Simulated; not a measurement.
Results of a calculation; reference values are marked as such.
The nuclear charge of neutral bohrium is varied continuously with 107 electrons held in [Rn] 5f14 6d5 7s2. Level of theory: scalar-relativistic Kohn-Sham, PBE, spin-polarised, spherical densities, point nucleus; open shells are filled with parallel spins first (spin-orbit coupling, left out, can overturn this in heavy ions) (a radial shooting solver on a logarithmic mesh with Libxc functionals). By the Hellmann-Feynman theorem dE/dZ = E(electron-nucleus)/Z, the electronic potential at the nucleus. The scalar-relativistic energy here is not variational (the density holds large components alone), so the two differ by a part that grows with Z.

[
 {"Z": "106.8", "E (hartree)": "-41360.6629", "E(electron-nucleus)/Z (hartree)": "-1020.49", "HOMO": "6d", "e(HOMO) (eV)": "-3.559", "<r> HOMO (bohr)": "2.244"},
 {"Z": "107", "E (hartree)": "-41569.2775", "E(electron-nucleus)/Z (hartree)": "-1024.38", "HOMO": "6d", "e(HOMO) (eV)": "-5.260", "<r> HOMO (bohr)": "2.178"},
 {"Z": "107.2", "E (hartree)": "-41778.7135", "E(electron-nucleus)/Z (hartree)": "-1028.29", "HOMO": "6d", "e(HOMO) (eV)": "-7.066", "<r> HOMO (bohr)": "2.119"},
 {"Z": "107.4", "E (hartree)": "-41988.9749", "E(electron-nucleus)/Z (hartree)": "-1032.22", "HOMO": "6d", "e(HOMO) (eV)": "-8.969", "<r> HOMO (bohr)": "2.067"},
 {"Z": "107.6", "E (hartree)": "-42200.0658", "E(electron-nucleus)/Z (hartree)": "-1036.17", "HOMO": "7s", "e(HOMO) (eV)": "-10.702", "<r> HOMO (bohr)": "2.780"},
 {"Z": "107.8", "E (hartree)": "-42411.9902", "E(electron-nucleus)/Z (hartree)": "-1040.14", "HOMO": "7s", "e(HOMO) (eV)": "-12.451", "<r> HOMO (bohr)": "2.719"},
 {"Z": "108", "E (hartree)": "-42624.7526", "E(electron-nucleus)/Z (hartree)": "-1044.12", "HOMO": "7s", "e(HOMO) (eV)": "-14.265", "<r> HOMO (bohr)": "2.663"}
]

The central difference of E at Z = 107 is -1045.127 hartree, to compare with the third column; the second derivative is -20.5 hartree.

Time and hardware: 7 timed runs behind this took 0.42 to 0.45 s of wall time each (median 0.43 s), on one thread (processor not recorded).
